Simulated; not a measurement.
Species: the actinium ion Ac21+. Configuration: [Xe] 4f14 (the NIST ground configuration).

Method: scalar-relativistic Kohn-Sham, LB94 model potential, spin-polarised, spherical densities, finite nucleus; Fermi nuclear charge, rms radius 5.6697 fm; computed with a radial shooting solver on a logarithmic mesh with Libxc functionals.

Energy parts (Ry):
part                    energy
kinetic             59397.0514
electron-nucleus  -126351.3218
Hartree             16739.3645
(The LB94 potential has no energy functional, so no total or exchange-correlation energy is given.)

Orbitals (lengths in bohr, moments of r in powers of bohr):
orbital  occ.  eigenvalue (Ry)      <r>
1s          2        -7924.180  0.01431
2s          2        -1494.010  0.06011
2p          6        -1261.559  0.05551
3s          2        -399.5027   0.1550
3p          6        -334.3572   0.1583
3d         10        -274.7965   0.1437
4s          2        -125.0378   0.3369
4p          6        -103.7099   0.3609
4d         10        -81.19051   0.3740
4f         14        -56.97345   0.3704
5s          2        -51.97059   0.6777
5p          6        -44.78604   0.7418

The highest occupied level is 5p at -609.35 eV. The density falls to 0.001 e/bohr^3 at r = 1.67 bohr. Summed over all electrons, <r^2> = 10.20 bohr^2, which gives a Langevin (diamagnetic) susceptibility term of -8.08 x 10^-6 cm^3/mol. For comparison, the ionisation energy in NIST's Atomic Spectra Database is 610 eV (theoretical). In exact Kohn-Sham theory the highest level is minus the ionisation energy, but local and semilocal functionals leave it too shallow, through self-interaction and a potential that decays too fast; potentials with the right tail come closer.

Beside tabulated values, note that scalar-relativistic runs lack spin-orbit coupling.

The run behind this took 0.26 s (wall time) on one thread (processor not recorded).
